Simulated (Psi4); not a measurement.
H$_{2}$Be (SMILES [BeH2]), singlet, geometry from GFN2-xTB (such geometries of metal compounds can be far from the true shape). Base run: SVWN/6-311G** (Psi4).

Geometry (Å):
```xyz
3

Be     0.0000     0.0000     0.0000
H      0.0000     0.0000     1.2794
H      0.0000     0.0000    -1.2794
```
Charge 0, spin multiplicity 1.
All else is at Psi4's defaults (density fitting).
Base energy -15.76540 Eh.

The base run was repeated with changes; each row names its change, and settings that it needs were set with it.

| change | ΔE vs base (eV) | <S^2> | SCF cycles |
|---|---|---|---|
| base | 0.00 | 0.000 | 6 |
| charge = 0; multiplicity = 3 | 5.64 | 2.002 | 6 |
| charge = 2; multiplicity = 1 | 35.67 | 0.000 | 5 |
| charge = 1; multiplicity = 4 | 18.44 | 3.750 | 5 |
| charge = -1; multiplicity = 2 | 0.36 | 0.752 | 7 |
| charge = 1; multiplicity = 2 | 12.30 | 0.755 | 6 |
| charge = 0; multiplicity = 5 | 11.17 | 6.000 | 6 |
| reference = unrestricted | 0.00 | 0.000 | 6 |

Open shells are given as the SCF converged; they aren't shown to be the lowest states, and a large step between rows can be another state.

All states are at the same geometry, so the differences are vertical. Another spin state of an ion may lie lower. Anions depend strongly on diffuse functions, and one that lies above the neutral species isn't bound at this level. A row whose <S^2> is well above S(S+1) is a mixture of spin states.
